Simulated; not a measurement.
Born–Oppenheimer molecular dynamics of Cl2FGeH (5 atoms, charge 0, multiplicity 1). It starts from a relaxed structure.

Method: RKS PBE/def2-SVP.

```yaml
ensemble: NVT, Langevin thermostat
time_step: 0.5 fs
steps_asked: 250
set_temperature: 2000 K
friction: 0.02 /fs
seed: 935689
```

First frame:

```xyz
5
Properties=species:S:1:pos:R:3
Ge 0.026 0.044 0.027
H 0.000 -0.001 1.565
Cl 2.033 0.004 -0.744
Cl -1.012 1.762 -0.744
F -0.789 -1.369 -0.592
```

What does the run give?

The run went to its last step.

- steps done: 250
- time covered: 125 fs
- mean temperature over the second half: 2592 K
- spread of the potential energy over the second half: 88.7 meV per atom
- mean potential energy of the second half above the start: 182.5 meV per atom

The mean temperature of the second half is 30 % above the set value. A run of 0.12 ps of so small a system gives no equilibrium averages.

What happens to the structure?

The same pairs are bonded in the first frame and the last. Pairs count as bonded within 1.25 times the sum of covalent radii (0.12 Å more for H–H). Another seed would give other details.

How do temperature and energy run in time?


```tsv
time (fs)	T (K)	potential energy less start (eV)
0	1600	0.000
10	1780	0.207
20	1558	0.689
30	2282	0.767
40	1360	0.977
50	1037	1.039
60	2559	0.642
70	2014	0.903
80	1597	0.882
90	2906	0.329
100	3290	0.579
110	2847	1.104
120	1907	2.136
```

The run took 4.6 min on 2 threads of Arm Neoverse V1 (shared host), peak memory 0.14 GiB.
